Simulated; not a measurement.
Reactions of AlH6NOSi (`[OH][AlH][NH][SiH3]`).

Program: an electronic-structure code. Geometries: PBE0-D4/def2-TZVP. ΔE: electronic, gas phase. CBS: MP2 limit from def2 TZ/QZ plus the TZ coupled-cluster correction, frozen cores. This one scheme is used for every species. DFT in def2-TZVPP. Elements past krypton have def2 core potentials. For Ge, Sn outer-core shells are correlated without core-valence functions, which leaves a few kJ/mol of doubt a bond. Scalar relativity is left out up to krypton. One conformer a species, not always the lowest. Close contacts that the SMILES don't draw, and that count in the energies: F···Al 2.04 Å in `[OH][AlH][S]BF`.

```csv
reaction,HF/CBS(def2) (eV),ωB97X-V (eV),CCSD(T)/CBS(def2) (eV)
`[OH][AlH][NH][SiH3]` + H₂ → `[AlH2][NH][SiH3]` + H₂O,1.12,1.20,1.21
`[OH][AlH][NH][SiH3]` + H₂ → `[OH][AlH2]` + `N[SiH3]`,0.71,0.84,0.91
`[OH][AlH][NH][SiH3]` + `S=C[CH2][GeH3]` → `[OH][AlH][CH]=S` + `[SiH3]N[CH2][GeH3]`,1.86,1.78,1.81
`[OH][AlH][NH][SiH3]` + `B[CH2][GeH3]` → `B[CH2][AlH][OH]` + `[SiH3][NH][GeH3]`,0.67,0.61,0.66
`[OH][AlH][NH][SiH3]` + `CSBO` → `CSBO[SiH3]` + `[NH2][AlH][OH]`,-0.45,-0.36,-0.38
`[OH][AlH][NH][SiH3]` + `F[CH2][SnH3]` → `[F][AlH][NH][SiH3]` + `O[CH2][SnH3]`,-0.49,-0.50,-0.56
`[OH][AlH][NH][SiH3]` + `C#C[SiH2][AlH2]` → `C#C[SiH2][AlH][SiH3]` + `[NH2][AlH][OH]`,0.88,0.31,0.29
`[OH][AlH][NH][SiH3]` + HCl → `[SiH3][NH][AlH][Cl]` + H₂O,-0.33,-0.32,-0.34
`[OH][AlH][NH][SiH3]` + `N[SiH2]O[SiH3]` → `[NH2][AlH][OH]` + `[SiH3]N[SiH2]O[SiH3]`,0.02,-0.02,-0.03
`[OH][AlH][NH][SiH3]` + `FBS` → `[OH][AlH][S]BF` + `N[SiH3]`,-0.06,-0.23,-0.26
```

Largest T1 diagnostic: 0.016, for `[OH][AlH][CH]=S`.

Wall times of runs on species here (2 to 14 atoms): PBE0-D4/def2-TZVPP single point (26 runs), 0.05 to 6.5 s each on 2 to 4 threads, plus one NVIDIA H100 GPU for one of the runs; PBE0-D4/def2-TZVP vibrational analysis (25 runs), 0.15 s to 4.1 min each on 2 to 4 threads. They ran on various AMD EPYC, Arm Neoverse and Intel Xeon processors (where recorded). Some hosts and some GPUs were shared, so the times are rough. The program was a development build.
